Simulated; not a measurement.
The mean radii <r> (bohr) of the occupied orbitals of an atom or ion are listed with their occupations. Method: Dirac Kohn-Sham, exchange-only PBE, spin-unpolarised, spherical densities, point nucleus; computed with a radial shooting solver on a logarithmic mesh with Libxc functionals.

| orbital | occ. | <r> |
|---|---|---|
| 1s1/2 | 2 | 0.01364 |
| 2s1/2 | 2 | 0.05649 |
| 2p1/2 | 2 | 0.04576 |
| 2p3/2 | 4 | 0.05599 |
| 3s1/2 | 2 | 0.1471 |
| 3p1/2 | 2 | 0.1382 |
| 3p3/2 | 4 | 0.1567 |
| 3d3/2 | 4 | 0.1351 |
| 3d5/2 | 6 | 0.1405 |
| 4s1/2 | 2 | 0.3199 |
| 4p1/2 | 2 | 0.3183 |
| 4p3/2 | 4 | 0.3549 |
| 4d3/2 | 4 | 0.3517 |
| 4d5/2 | 6 | 0.3626 |
| 4f5/2 | 6 | 0.3520 |
| 4f7/2 | 8 | 0.3575 |
| 5s1/2 | 2 | 0.6672 |
| 5p1/2 | 2 | 0.6943 |
| 5p3/2 | 4 | 0.7730 |
| 5d3/2 | 4 | 0.8651 |
| 5d5/2 | 6 | 0.8927 |
| 6s1/2 | 2 | 1.446 |
| 6p1/2 | 2 | 1.596 |
| 6p3/2 | 4 | 1.795 |
| 5f5/2 | 0.857143 | 1.324 |
| 5f7/2 | 1.14286 | 1.351 |

Name the element and its charge. Open shells, if any, are shared by 2j + 1.

Answer. Z = 92, uranium, charge +4: U4+ in [Rn] 5f2. The 1s radius gives Z: for a bare nucleus <r> = (2 gamma + 1)/(2Z) with gamma = sqrt(1 - (Z/c)^2), 0.01349 bohr for Z = 92, and screening makes it slightly larger (0.01364 here). The occupations add up to 88, and the charge is Z minus that.

Timing: the calculation behind this needed 0.23 s (wall time) on one thread of Intel Xeon Platinum 8559C. The host was shared with other jobs.
